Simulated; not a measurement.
```yaml
crystal:
  periodic: [false, false, false]
  atoms:
    - {symbol: F, position_ang: [4.203582, 0.265778, 1.880448]}
    - {symbol: C, position_ang: [3.230853, 0.341574, 0.960114]}
    - {symbol: C, position_ang: [2.252737, -0.654377, 0.936113]}
    - {symbol: C, position_ang: [1.232107, -0.577188, -0.024763]}
    - {symbol: C, position_ang: [1.268354, 0.493751, -0.896149]}
    - {symbol: I, position_ang: [-1.671422, -0.919348, -3.529291]}
    - {symbol: C, position_ang: [-2.027906, -0.580744, -1.474251]}
    - {symbol: C, position_ang: [-1.934419, 0.718484, -0.963273]}
    - {symbol: C, position_ang: [-2.140694, 0.939940, 0.400811]}
    - {symbol: C, position_ang: [-2.431564, -0.143188, 1.226690]}
    - {symbol: F, position_ang: [-2.621985, 0.066763, 2.533822]}
    - {symbol: C, position_ang: [-2.531779, -1.440738, 0.727747]}
    - {symbol: C, position_ang: [-2.328790, -1.661490, -0.638078]}
    - {symbol: C, position_ang: [2.218899, 1.494956, -0.899425]}
    - {symbol: C, position_ang: [3.236705, 1.413319, 0.066149]}
    - {symbol: H, position_ang: [2.298912, -1.469726, 1.663792]}
    - {symbol: H, position_ang: [0.444796, -1.336813, -0.065110]}
    - {symbol: H, position_ang: [-1.694771, 1.557826, -1.619509]}
    - {symbol: H, position_ang: [-2.065147, 1.941815, 0.830380]}
    - {symbol: H, position_ang: [-2.766266, -2.263544, 1.407847]}
    - {symbol: H, position_ang: [-2.402200, -2.673975, -1.042152]}
    - {symbol: H, position_ang: [2.200377, 2.323199, -1.615166]}
    - {symbol: H, position_ang: [4.029613, 2.163725, 0.133245]}
basis:
  gaussian: {orbitals: def2-TZVP, initial_orbitals: start.molden}
magnetization: {spin_polarized: true, initial_magnetization: 1}
hamiltonian: {xc: pbe0, dispersion: d4}
scf: {omitted_lower_state_checks: [starts]}
output: {orbitals: {seedname: orbitals}}
```

The file start.molden holds the orbitals of an earlier run on this structure, at another level or in another basis.

```sh
$ dft run in.yaml --threads 4 --pin off --events-out ev --progress --plain --max-ram 6963MiB
```

Does this run fit into the memory that it is given?

No. It has 532 basis functions, and the program plans for 9 GiB where 7 GiB are given.

Timing: the PBE0-D4/def2-TZVP single point behind this (23 atoms in its input) lasted 16 s of wall time on 4 threads of Arm Neoverse V2. The host was shared, and the program was a development build.
